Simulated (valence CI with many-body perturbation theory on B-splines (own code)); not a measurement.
# Which ion has this spectrum?

A relativistic CI+MBPT calculation for an atom or ion with 33 electrons gives these levels (Ry):

| J | Parity | E | g |
| --- | --- | --- | --- |
| 3/2 | odd | 0.000 | 1.33 |
| 3/2 | even | 21.665 | 0.78 |
| 5/2 | even | 34.635 | 1.19 |
| 5/2 | odd | 57.695 | 0.84 |
| 7/2 | odd | 61.878 | 1.13 |
| 3/2 | odd | 65.315 | 1.45 |
| 5/2 | odd | 65.966 | 1.18 |
| 1/2 | odd | 66.862 | 0.64 |
| 5/2 | even | 80.779 | 1.45 |
| 1/2 | even | 82.769 | 2.00 |
| 3/2 | even | 82.876 | 1.18 |
| 5/2 | even | 86.787 | 0.96 |
| 3/2 | even | 86.932 | 0.88 |
| 1/2 | even | 86.938 | 0.19 |

The energies are calculated, and their last digits are not significant.

Task: Which is it?
A. Ds77+
B. Nh80+
C. Rg78+
D. Cn79+

Result: C. Rg78+, ground level (4s^2 4p1/2^2 4p3/2) J=3/2.

Timing: a run of the calculation behind this took 4.9 min on one thread of Arm Neoverse V2. The host was shared with other jobs.
